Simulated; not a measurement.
Method: the program with B3LYP-D3(BJ)/def2-TZVP. No frequencies were computed at this level; a stability line speaks of the orbitals, not of the geometry.

Input:
```yaml
crystal:
  periodic: [false, false, false]
  atoms:
    - { symbol: C, position_ang: [1.930424, 0.632547, 0.236984] }
    - { symbol: C, position_ang: [0.652743, -0.039808, -0.024425] }
    - { symbol: C, position_ang: [-0.645675, -0.101103, -0.033736] }
    - { symbol: C, position_ang: [-1.984618, 0.447727, 0.208908] }
    - { symbol: C, position_ang: [0.066438, -1.324338, -0.54663] }
    - { symbol: H, position_ang: [1.765469, 1.626892, 0.648828] }
    - { symbol: H, position_ang: [2.503028, 0.72012, -0.687257] }
    - { symbol: H, position_ang: [2.523052, 0.048506, 0.942289] }
    - { symbol: H, position_ang: [-2.549635, 0.481606, -0.723495] }
    - { symbol: H, position_ang: [-2.52963, -0.190026, 0.906044] }
    - { symbol: H, position_ang: [-1.919976, 1.452906, 0.622409] }
    - { symbol: H, position_ang: [0.104484, -2.222871, 0.062996] }
    - { symbol: H, position_ang: [0.083896, -1.53216, -1.612914] }
basis:
  gaussian: { orbitals: def2-tzvp }
hamiltonian:
  xc: b3lyp
  dispersion: d3bj
relax:
  max_steps: 150
```

Output:

```
WARN dft: RAYON_NUM_THREADS=2 ignored (pool sized by the plan → 2); use --threads N
Functional definition: B3LYP
1252 factors; their error is unknown
mean field evaluation 1: about -5302.9366 eV, gradient 7.3e1 eV
mean field evaluation 2: about -5297.2440 eV, gradient 8.4e1 eV
mean field evaluation 4: about -5315.5342 eV, gradient 4.8e0 eV
mean field evaluation 8: about -5315.5896 eV, gradient 6.7e-2 eV
mean field evaluation 16: about -5315.5696 eV, gradient 6.1e-4 eV
mean field -5315.56964226 eV, -195.3435813306 hartree, gradient 1.9e-5 eV, S^2 0.000000; 0 other end points of the search recorded, 0 dependent functions left out
reference -5315.56995484 eV, -195.3435928178 hartree; 19, 19 occupied and 184, 184 virtual orbitals, 1252 factors
relax step   1: F+E_penalty+E_count = -5315.96376388 eV  Δ(F+E_penalty+E_count) = +0.000e0 eV  max|allowed force component| = 8.463e-1 eV/Å  Δτ_max = 0.0000 Å  (29 SCF iters, accepted)
these checks for a lower state are left out or cut short: starts, cluster_reference, orbital_swaps, neighbouring_geometries, increment
1252 factors; their error is unknown
mean field -5315.58125162 eV, -195.3440079665 hartree, gradient 1.5e-5 eV, S^2 0.000000; 0 other end points of the search recorded, 0 dependent functions left out
reference -5315.58156479 eV, -195.3440194755 hartree; 19, 19 occupied and 184, 184 virtual orbitals, 1252 factors
relax step   2: F+E_penalty+E_count = -5315.97454876 eV  Δ(F+E_penalty+E_count) = -1.078e-2 eV  max|allowed force component| = 1.916e-1 eV/Å  Δτ_max = 0.0119 Å  (32 SCF iters, accepted)
these checks for a lower state are left out or cut short: starts, cluster_reference, orbital_swaps, neighbouring_geometries, increment
1252 factors; their error is unknown
mean field evaluation 32: about -5315.5827 eV, gradient 1.4e-5 eV
mean field -5315.58266816 eV, -195.3440600235 hartree, gradient 1.5e-5 eV, S^2 0.000000; 0 other end points of the search recorded, 0 dependent functions left out
reference -5315.58298164 eV, -195.3440715436 hartree; 19, 19 occupied and 184, 184 virtual orbitals, 1252 factors
relax step   3: F+E_penalty+E_count = -5315.97570949 eV  Δ(F+E_penalty+E_count) = -1.161e-3 eV  max|allowed force component| = 3.619e-2 eV/Å  Δτ_max = 0.0078 Å  (31 SCF iters, accepted)
these checks for a lower state are left out or cut short: starts, cluster_reference, orbital_swaps, neighbouring_geometries, increment
1252 factors; their error is unknown
mean field -5315.58277939 eV, -195.3440641110 hartree, gradient 1.5e-5 eV, S^2 0.000000; 0 other end points of the search recorded, 0 dependent functions left out
reference -5315.58309295 eV, -195.3440756344 hartree; 19, 19 occupied and 184, 184 virtual orbitals, 1252 factors
relax step   4: F+E_penalty+E_count = -5315.97590337 eV  Δ(F+E_penalty+E_count) = -1.939e-4 eV  max|allowed force component| = 2.972e-2 eV/Å  Δτ_max = 0.0085 Å  (31 SCF iters, accepted)
these checks for a lower state are left out or cut short: starts, cluster_reference, orbital_swaps, neighbouring_geometries, increment
1252 factors; their error is unknown
mean field -5315.58301135 eV, -195.3440726355 hartree, gradient 1.4e-5 eV, S^2 0.000000; 0 other end points of the search recorded, 0 dependent functions left out
reference -5315.58332488 eV, -195.3440841576 hartree; 19, 19 occupied and 184, 184 virtual orbitals, 1252 factors
relax step   5: F+E_penalty+E_count = -5315.97595045 eV  Δ(F+E_penalty+E_count) = -4.708e-5 eV  max|allowed force component| = 2.959e-2 eV/Å  Δτ_max = 0.0086 Å  (31 SCF iters, accepted)
these checks for a lower state are left out or cut short: starts, cluster_reference, orbital_swaps, neighbouring_geometries, increment
1252 factors; their error is unknown
mean field -5315.58289531 eV, -195.3440683713 hartree, gradient 1.4e-5 eV, S^2 0.000000; 0 other end points of the search recorded, 0 dependent functions left out
reference -5315.58320887 eV, -195.3440798944 hartree; 19, 19 occupied and 184, 184 virtual orbitals, 1252 factors
relax step   6: F+E_penalty+E_count = -5315.97599016 eV  Δ(F+E_penalty+E_count) = -3.971e-5 eV  max|allowed force component| = 6.718e-3 eV/Å  Δτ_max = 0.0012 Å  (32 SCF iters, accepted)
1252 factors; their error is unknown
mean field evaluation 64: about -5315.4244 eV, gradient 8.2e0 eV
mean field -5315.58289531 eV, -195.3440683713 hartree, gradient 1.4e-5 eV, S^2 0.000000; 1 other end points of the search recorded, 0 dependent functions left out
reference -5315.58320887 eV, -195.3440798944 hartree; 19, 19 occupied and 184, 184 virtual orbitals, 1252 factors
Total energy: -5315.97630372 eV, -195.3585258637 hartree
Atom 0 at     1.915921     0.639145     0.239884 Å, force    -0.001112    -0.000344    -0.000126 eV/Å
Atom 1 at     0.648522    -0.060801    -0.033024 Å, force     0.006718    -0.000542    -0.000309 eV/Å
Atom 2 at    -0.639371    -0.121599    -0.042261 Å, force    -0.006632    -0.001172    -0.000405 eV/Å
Atom 3 at    -1.970845     0.455660     0.212009 Å, force     0.001142    -0.000238    -0.000109 eV/Å
Atom 4 at     0.067606    -1.347597    -0.556235 Å, force     0.000052    -0.001046    -0.000431 eV/Å
Atom 5 at     1.743830     1.634574     0.652259 Å, force     0.001055     0.000727     0.000287 eV/Å
Atom 6 at     2.505135     0.739794    -0.675919 Å, force     0.000507    -0.000291     0.001367 eV/Å
Atom 7 at     2.525087     0.070475     0.948073 Å, force     0.000477     0.000761    -0.001185 eV/Å
Atom 8 at    -2.553753     0.500978    -0.712201 Å, force    -0.000496    -0.000339     0.001360 eV/Å
Atom 9 at    -2.533806    -0.168343     0.911790 Å, force    -0.000530     0.000714    -0.001192 eV/Å
Atom 10 at    -1.899208     1.462595     0.626133 Å, force    -0.001123     0.000624     0.000271 eV/Å
Atom 11 at     0.105797    -2.249884     0.057756 Å, force    -0.000038     0.000859    -0.000459 eV/Å
Atom 12 at     0.085085    -1.554999    -1.628263 Å, force    -0.000019     0.000285     0.000932 eV/Å
Dipole moment:    -0.008995     0.179308     0.074011 e Å
```

Cost: about 70 core-seconds (a rough figure).
